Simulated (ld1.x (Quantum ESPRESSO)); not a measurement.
## Logarithmic derivatives: Ni (Z = 28), TM semilocal

- Element: Ni (Z = 28)
- Generator: ld1.x (Quantum ESPRESSO) 7.5
- Type: norm-conserving Troullier–Martins (semilocal form)
- Functional: LDA (PZ)
- Relativity: scalar-relativistic
- Frozen core: [Ar]
- Valence charge: 10
- Reference configuration: 3d8 4s1.75 4p0.25
- Partial waves: 4s (bound): rc 2.20 bohr; 3d (bound): rc 0.75 bohr; 4p (bound): rc 2.25 bohr
- Local potential: the p channel
- Core correction: none

The phase is arctan(r·u′/u) with u = r·R(r), unwrapped; energies in Ry, scanned from -3 to 5 Ry. A pole is an energy at which the radial function vanishes at the test radius. The pseudo phase is shifted by a multiple of π to meet the all-electron one at the reference energy, and phase errors are pseudo minus all-electron; the curves can meet again beyond the range given. Levels narrower than the energy grid can be missing from the lists of poles.

```tsv
channel	radius (bohr)	reference energy (Ry)	poles, all-electron	poles, pseudo	unbroken range about the reference energy with phases within 0.05 rad	phase error 1 Ry above the reference energy (rad)
s	2.46	-0.46	1.54	1.45	below 2.9	-0.005
p	2.46	-0.12	2.65	2.46	below 3.7	-0.012
d	2.46	-0.71	-0.59, 4.58	-0.59, 4.60	the whole range	+0.000
```

Phases in the p channel:

| E (Ry) | all-electron | pseudo |
| --- | --- | --- |
| -3.00 | 1.316 | 1.313 |
| -2.52 | 1.288 | 1.286 |
| -2.04 | 1.250 | 1.248 |
| -1.56 | 1.195 | 1.192 |
| -1.08 | 1.104 | 1.102 |
| -0.60 | 0.929 | 0.928 |
| -0.12 | 0.506 | 0.506 |
| 0.36 | -0.427 | -0.433 |
| 0.84 | -1.077 | -1.089 |
| 1.32 | -1.330 | -1.343 |
| 1.80 | -1.453 | -1.469 |
| 2.28 | -1.528 | -1.548 |
| 2.76 | -1.583 | -1.608 |
| 3.24 | -1.627 | -1.662 |
| 3.72 | -1.670 | -1.722 |
| 4.20 | -1.715 | -1.801 |
| 4.68 | -1.770 | -1.935 |

Run time: the run behind this took 1.7 s (wall time) on one thread (processor not recorded).
